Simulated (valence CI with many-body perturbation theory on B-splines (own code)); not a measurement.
## Level structure of Bh²⁵⁺

Level of theory: configuration interaction combined with many-body perturbation theory (CI+MBPT): four valence electrons over a frozen Dirac-Fock core [Xe] 4f14 5d10, a basis of 7 s, 7 p, 7 d, 7 f, 4 g, 2 h functions for each j, with the one-electron correlation potential Σ1, the two-electron term Σ2, the three-electron term Σ3, Breit, model QED; selected CI, second order for the rest, scaled by the run's own slope (own B-spline code, finite nucleus).

No measured spectrum was set against this ion. As an estimate, terms of the open shell hold to a few per cent of their energy, and close levels can change places; configurations with another count of f electrons can be misplaced by thousands of cm⁻¹. The start configuration was taken from a lighter ion of the sequence.

Levels 46 to 90 of 193, with energies above the lowest level, (5f5/2^2 6s^2) J=4. "Leading %" is the weight of the configuration and term that name the level; weights of strongly mixed levels are sums over their largest components and can fall short. In the jj column 3d3/2^4 stands for four electrons in 3d with j = 3/2. Lifetimes count E1, E2, E3, M1 and M2 decay at the calculated energies, and are blank where another channel may lead or the interval is too uncertain; long ones can be off by a factor of two.

```tsv
No.	Configuration	Term	J	E (eV)	Leading %	Lifetime	Second component	Leading jj
46	5f3.6s	5I°	7	13.995	37	190 μs	29 % 5f3.6s 3K°	5f5/2 5f7/2^2 6s (71 %)
47	5f3.6s	3H°	4	14.280	44	7.46 μs	27 % 5f3.6s 3G°	5f5/2^2 5f7/2 6s (85 %)
48	5f4	5I	4	14.686	29	25.7 μs	23 % 5f4 3G	5f5/2^3 5f7/2 (86 %)
49	5f3.6s	3I°	6	14.692	43	216 μs	25 % 5f3.6s 3K°	5f5/2 5f7/2^2 6s (87 %)
50	5f4	5F	1	14.927	65	21.0 μs	30 % 5f4 3D	5f5/2^3 5f7/2 (97 %)
51	5f4	5I	6	15.057	46	238 μs	35 % 5f4 3K	5f5/2^3 5f7/2 (80 %)
52	5f3.6s	3H°	5	15.179	42	32.0 μs	22 % 5f3.6s 5F°	5f5/2 5f7/2^2 6s (91 %)
53	5f3.6s	5F°	4	15.421	34	19.3 μs	22 % 5f3.6s 1G°	5f5/2 5f7/2^2 6s (86 %)
54	5f3.6s	5I°	8	15.459	47	644 μs	39 % 5f3.6s 3L°	5f5/2 5f7/2^2 6s (60 %)
55	5f2.6s2	3P	2	15.461	47	50.4 μs	44 % 5f2.6s2 1D	5f7/2^2 6s^2 (96 %)
56	5f4	3K	7	15.691	37	171 μs	32 % 5f4 3L	5f5/2^3 5f7/2 (89 %)
57	5f4	3G	3	15.698	40	27.3 μs	31 % 5f4 5F	5f5/2^3 5f7/2 (96 %)
58	5f4	5G	2	15.788	43	8.10 μs	15 % 5f4 5F	5f5/2^3 5f7/2 (96 %)
59	5f4	5G	3	16.036	43	11.9 μs	26 % 5f4 3F	5f5/2^3 5f7/2 (97 %)
60	5f3.6s	3H°	6	16.054	50	68.3 μs	30 % 5f3.6s 3I°	5f5/2 5f7/2^2 6s (90 %)
61	5f4	3P	0	16.081	53	20.8 μs	38 % 5f4 5D	5f5/2^4 (90 %)
62	5f4	3M	8	16.097	29	97.6 μs	24 % 5f4 3K	5f5/2^3 5f7/2 (94 %)
63	5f3.6s	3D°	2	16.153	33	14.3 μs	24 % 5f3.6s 5S°	5f5/2 5f7/2^2 6s (83 %)
64	5f3.6s	3D°	3	16.227	32	7.18 μs	23 % 5f3.6s 3G°	5f5/2 5f7/2^2 6s (93 %)
65	5f3.6s	5D°	4	16.314	54	24.0 μs	19 % 5f3.6s 3F°	5f5/2 5f7/2^2 6s (62 %)
66	5f4	3P	2	16.617	30	34.0 μs	29 % 5f4 5S	5f5/2^3 5f7/2 (89 %)
67	5f3.6s	3G°	4	16.751	34	11.9 μs	22 % 5f3.6s 3H°	5f5/2 5f7/2^2 6s (80 %)
68	5f3.6s	1H°	5	16.821	36	16.7 μs	28 % 5f3.6s 3H°	5f5/2 5f7/2^2 6s (89 %)
69	5f3.6s	3I°	7	16.923	49	361 μs	38 % 5f3.6s 3L°	5f5/2 5f7/2^2 6s (92 %)
70	5f3.6s	3S°	1	17.022	36	7.18 μs	31 % 5f3.6s 3D°	5f5/2 5f7/2^2 6s (95 %)
71	5f3.6s	3P°	0	17.368	68	16.0 μs	32 % 5f3.6s 5D°	5f5/2 5f7/2^2 6s (99 %)
72	5f3.6s	3F°	3	17.460	44	11.5 μs	35 % 5f3.6s 3D°	5f5/2 5f7/2^2 6s (94 %)
73	5f4	3G	5	17.477	27	8.51 μs	20 % 5f4 3I	5f5/2^3 5f7/2 (87 %)
74	5f3.6s	3I°	6	17.526	34	6.69 μs	33 % 5f3.6s 5G°	5f5/2 5f7/2^2 6s (90 %)
75	5f3.6s	1H°	5	17.539	33	7.96 μs	23 % 5f3.6s 3H°	5f5/2 5f7/2^2 6s (72 %)
76	5f3.6s	1D°	2	18.158	40	3.96 μs	26 % 5f3.6s 3D°	5f5/2 5f7/2^2 6s (91 %)
77	5f3.6s	3D°	1	18.320	28	5.49 μs	24 % 5f3.6s 1P°	5f5/2 5f7/2^2 6s (96 %)
78	5f3.6s	3G°	4	18.337	35	7.44 μs	33 % 5f3.6s 3H°	5f5/2 5f7/2^2 6s (91 %)
79	5f3.6s	3I°	7	18.357	84	7.86 μs	8 % 5f3.6s 1K°	5f5/2 5f7/2^2 6s (98 %)
80	5f4	5F	4	18.543	28	5.57 μs	22 % 5f4 3F	5f5/2^3 5f7/2 (76 %)
81	5f3.6s	3L°	9	18.655	100	1.01 ms		5f5/2 5f7/2^2 6s (100 %)
82	5f3.6s	3D°	2	18.673	35	2.74 μs	33 % 5f3.6s 5D°	5f5/2 5f7/2^2 6s (95 %)
83	5f3.6s	3D°	3	18.718	44	2.85 μs	19 % 5f3.6s 3G°	5f5/2^2 5f7/2 6s (60 %)
84	5f4	5I	6	18.987	46	29.3 μs	41 % 5f4 3K	5f5/2^2 5f7/2^2 (85 %)
85	5f3.6s	3G°	5	19.082	39	7.69 μs	29 % 5f3.6s 3I°	5f5/2 5f7/2^2 6s (96 %)
86	5f3.6s	1I°	6	19.314	62	15.4 μs	22 % 5f3.6s 3I°	5f5/2 5f7/2^2 6s (92 %)
87	5f3.6s	3L°	8	19.624	44	534 μs	43 % 5f3.6s 1L°	5f5/2 5f7/2^2 6s (87 %)
88	5f3.6s	3F°	3	19.635	43	6.43 μs	16 % 5f3.6s 5D°	5f5/2 5f7/2^2 6s (90 %)
89	5f3.6s	3D°	1	19.681	75	1.64 μs	12 % 5f3.6s 3P°	5f5/2 5f7/2^2 6s (90 %)
90	5f4	5D	1	19.733	69	7.49 μs	30 % 5f4 3P	5f5/2^3 5f7/2 (92 %)
```

Where two levels of one J and parity lie close, their mixing, g and order are uncertain.

Time and hardware: the run behind this took 8.8 min of wall time on one thread of Intel Xeon at 2.3 GHz. The host was shared, so the time is rough.
